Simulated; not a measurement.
Geometry optimisation, DFT PBE-D3(BJ), scalar-relativistic, plane waves, PAW.

input.yaml

```yaml
crystal:
  lattice:
    - [7.53, 0.0, 0.0]
    - [-3.765, 6.521171, 0.0]
    - [0.0, 0.0, 12.0]
  atoms:
    - { symbol: B, position: [0.0, 0.0, 0.08333333] }
    - { symbol: "N", position: [0.22222222, 0.11111112, 0.08333333] }
    - { symbol: B, position: [1.0e-08, 0.33333335, 0.08333333] }
    - { symbol: "N", position: [0.22222223, 0.44444446, 0.08333333] }
    - { symbol: B, position: [1.0e-08, 0.6666667, 0.08333333] }
    - { symbol: "N", position: [0.22222224, 0.77777781, 0.08333333] }
    - { symbol: B, position: [0.33333333, 0.0, 0.08333333] }
    - { symbol: "N", position: [0.55555556, 0.11111112, 0.08333333] }
    - { symbol: B, position: [0.33333334, 0.33333335, 0.08333333] }
    - { symbol: "N", position: [0.55555557, 0.44444446, 0.08333333] }
    - { symbol: B, position: [0.33333335, 0.6666667, 0.08333333] }
    - { symbol: "N", position: [0.55555557, 0.77777781, 0.08333333] }
    - { symbol: B, position: [0.66666667, 0.0, 0.08333333] }
    - { symbol: "N", position: [0.88888889, 0.11111112, 0.08333333] }
    - { symbol: B, position: [0.66666667, 0.33333335, 0.08333333] }
    - { symbol: "N", position: [0.8888889, 0.44444446, 0.08333333] }
    - { symbol: B, position: [0.66666668, 0.6666667, 0.08333333] }
    - { symbol: "N", position: [0.88888891, 0.77777781, 0.08333333] }
    - { symbol: H, position: [0.96296298, 0.81481485, 0.16] }
    - { symbol: H, position: [1.11111114, 1.22222228, 0.0575] }
basis:
  ecutwfc: 420.0
kpoints:
  mp_grid: { grid: [2, 2, 1] }
hamiltonian:
  xc: pbe
  dispersion: d3bj
scf:
  occupations: { method: gaussian, width: 0.05 }
  lower_state_search: "off"
relax:
  f_tol: 0.03
  max_steps: 60
  adjacent_minimum: "off"
```

Command:

```bash
$ dft run input.yaml --threads 1 --pin off --max-ram 3072MiB --backend cpu --events-out ev --progress --plain --runs-dir out
```

Task: Where does it end, and by what steps?

Result: The forces met the threshold. Limits of this set-up: slab without dipole correction. After 18 steps the energy has fallen by 9.730 eV; H20 moved furthest, 2.20 Å.

```csv
step,energy less start (eV),largest force component (eV/Å),accepted
0,0.0000,3.853,yes
1,-1.3340,3.886,yes
2,-2.4931,4.225,yes
3,-3.5886,3.718,yes
4,-4.6413,2.877,yes
5,-5.5801,2.360,yes
6,-6.3699,2.257,yes
7,-6.9882,2.358,yes
8,-7.6294,2.395,yes
9,-8.3129,1.793,yes
10,-8.8357,1.084,yes
11,-9.1330,0.627,yes
12,-9.3919,0.515,yes
13,-9.5801,0.303,yes
14,-9.7015,0.358,yes
15,-9.7156,0.646,yes
16,-9.7298,0.091,yes
17,-9.7303,0.031,yes
18,-9.7305,0.021,yes
```

```xyz
20
Lattice="7.5300 0.0000 0.0000 -3.7650 6.5212 0.0000 0.0000 0.0000 12.0000" Properties=species:S:1:pos:R:3
B 0.021 0.050 0.552
N 1.288 0.818 0.924
B -1.229 2.243 0.997
N 0.021 2.989 0.976
B -2.449 4.416 1.178
N -1.235 5.163 1.069
B 2.522 0.110 1.041
N 3.786 0.823 1.108
B 1.271 2.243 0.997
N 2.526 2.990 1.120
B 0.021 4.429 1.027
N 1.277 5.163 1.069
B 5.050 0.110 1.041
N 6.284 0.818 0.925
B 3.786 2.264 1.123
N 5.046 2.990 1.120
B 2.491 4.416 1.178
N 3.786 5.180 1.407
H 3.786 5.519 2.382
H 3.786 6.199 -0.620
```

Whether the end is a true minimum wasn't checked by a vibrational analysis.

Time of the run: 98 s on 1 CPU thread of a shared host.
